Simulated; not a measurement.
Program: an electronic-structure code.

The input (input.yaml):

```yaml
accuracy: low
crystal:
  lattice:
    - [7.509617, 0.0, 0.0]
    - [0.0, 7.509617, 0.0]
    - [0.0, 0.0, 7.509617]
  atoms:
    - { symbol: O, position: [0.15131132, 1.00236917, 0.1983489] }
    - { symbol: H, position: [0.03307489, 1.01915422, 0.16208641] }
    - { symbol: H, position: [0.18262431, 0.87571881, 0.16625641] }
    - { symbol: O, position: [0.11990397, 0.55191589, 0.94002354] }
    - { symbol: H, position: [0.03672102, 0.52626254, 0.85099829] }
    - { symbol: H, position: [0.2271995, 0.48713731, 0.89140365] }
    - { symbol: O, position: [0.87765019, 0.32820166, 0.23666915] }
    - { symbol: H, position: [0.98464105, 0.35803432, 0.17218361] }
    - { symbol: H, position: [0.79900262, 0.429767, 0.18079776] }
    - { symbol: O, position: [0.62264237, 0.78470982, 0.58975164] }
    - { symbol: H, position: [0.70256842, 0.88078703, 0.55149063] }
    - { symbol: H, position: [0.56701259, 0.74412017, 0.48084541] }
    - { symbol: O, position: [0.41691862, 0.20180362, 0.06374853] }
    - { symbol: H, position: [0.54377787, 0.19303228, 0.08417453] }
    - { symbol: H, position: [0.35393675, 0.12898541, 0.14723453] }
    - { symbol: O, position: [0.54735465, 0.68214319, 0.18445723], spin: 1.0 }
    - { symbol: O, position: [0.48504736, 0.53834542, 0.24074413], spin: 1.0 }
    - { symbol: O, position: [0.7195013, 0.48088298, 0.82345152], spin: 1.0 }
    - { symbol: O, position: [0.58239495, 0.50560726, 0.74522035], spin: 1.0 }
    - { symbol: O, position: [0.72914893, 0.97415115, 1.10803058], spin: 1.0 }
    - { symbol: O, position: [0.83110915, 0.96690962, 0.98454817], spin: 1.0 }
    - { symbol: O, position: [0.21157172, 0.73911439, 0.51073723], spin: 1.0 }
    - { symbol: O, position: [0.05508794, 0.75165555, 0.48912644], spin: 1.0 }
    - { symbol: O, position: [0.9471226, 0.11587852, 0.53222079], spin: 1.0 }
    - { symbol: O, position: [0.78055795, 0.11807533, 0.50785677], spin: 1.0 }
magnetization:
  spin_polarized: true
basis:
  ecutwfc: 420.0
kpoints:
  mp_grid: { grid: [1, 1, 1] }
hamiltonian:
  xc: pbe
  dispersion: d3bj
scf:
  occupations: { method: fermi_dirac, width: 0.02 }
  lower_state_search: "off"
  max_iter: 72
md:
  timestep: 0.5
  n_steps: 25
  ensemble: nve
  temperature: 1000.0
  initial_velocities: maxwell_boltzmann
  seed: 960562
  masses: [{ species: H, mass: 2.014 }]
  dt: 0.5
```

Run as:

```bash
$ dft run input.yaml --threads 1 --pin off --max-ram 3072MiB --backend cpu --events-out ev --progress --plain --runs-dir out
```

**Question.** What does the program answer?

**Answer.** The program refused the input.

```
Error: YAML parse error: error: line 54 column 3: unknown field `dt`, expected one of timestep, n_steps, ensemble, temperature, temperature_schedule, friction, pressure, stress_2d, fix_cell, beads, quantum_up_to, nose_hoover, initial_velocities, initial_site_velocities, seed, constraints, density_extrapolation, masses
  --> <input>:54:3
   |
52 |   seed: 960562
53 |   masses: [{ species: H, mass: 2.014 }]
54 |   dt: 0.5
   |   ^ unknown field `dt`, expected one of timestep, n_steps, ensemble, temperature, temperature_schedule, friction, pressure, stress_2d, fix_cell, beads, quantum_up_to, nose_hoover, initial_velocities, initial_site_velocities, seed, constraints, density_extrapolation, masses
55 | checkpoint: { write: ck, compress: false, write_wavefunctions: fals…
```

The PBE-D3(BJ) dynamics run behind this (25 atoms in its input) lasted 0.02 s of wall time on one thread of Arm Neoverse V2. The host was shared, and the program was a development build.
